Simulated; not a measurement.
Values are calculated unless marked as measured or tabulated.
The gallium ion Ga3+, configuration [Ar] 3d10 (the NIST ground configuration).

Level of theory: Dirac Kohn-Sham, PBEsol, spin-unpolarised, spherical densities, finite nucleus; Fermi nuclear charge, rms radius 3.9973 fm (a radial shooting solver on a logarithmic mesh with Libxc functionals).

Energy parts (Ry):
part                       energy
total                 -3880.79993
kinetic                3957.51458
electron-nucleus      -9298.40433
Hartree                1606.67699
exchange-correlation   -146.58717

Orbitals (lengths in bohr, moments of r in powers of bohr; r(90%) holds 90 % of the orbital's charge):
orbital  occ.  eigenvalue (Ry)      <r>  r(90%)     <r^2>
1s1/2       2        -753.5239  0.04863  0.0869  0.003182
2s1/2       2        -95.11319   0.2177   0.337   0.05599
2p1/2       2        -84.50822   0.1884   0.309   0.04360
2p3/2       4        -82.47772   0.1919   0.313   0.04510
3s1/2       2        -13.32838   0.6524   0.978    0.4916
3p1/2       2         -9.90051   0.6719    1.04    0.5324
3p3/2       4         -9.63415   0.6826    1.05    0.5494
3d3/2       4         -3.87597   0.7836    1.34    0.7865
3d5/2       6         -3.84131   0.7888    1.34    0.7971
4s1/2       0         -2.66788    1.955    2.87     4.325
4p1/2       0         -1.99362    2.266    3.35     5.836
4p3/2       0         -1.97039    2.291    3.38     5.964

The highest occupied level is 3d5/2 at -52.264 eV. For comparison, the ionisation energy in NIST's Atomic Spectra Database is 63.24 eV (measured). In exact Kohn-Sham theory the highest level is minus the ionisation energy, but local and semilocal functionals leave it too shallow, through self-interaction and a potential that decays too fast; potentials with the right tail come closer. The electron density at the nucleus is 2.817e+04 e/bohr^3. Summed over all electrons, <r^2> = 12.56 bohr^2, which gives a Langevin (diamagnetic) susceptibility term of -9.95 x 10^-6 cm^3/mol.

Time and hardware: the calculation behind this took 0.09 s of wall time on one thread of Arm Neoverse V2. The host was shared with other jobs, which can slow a run.
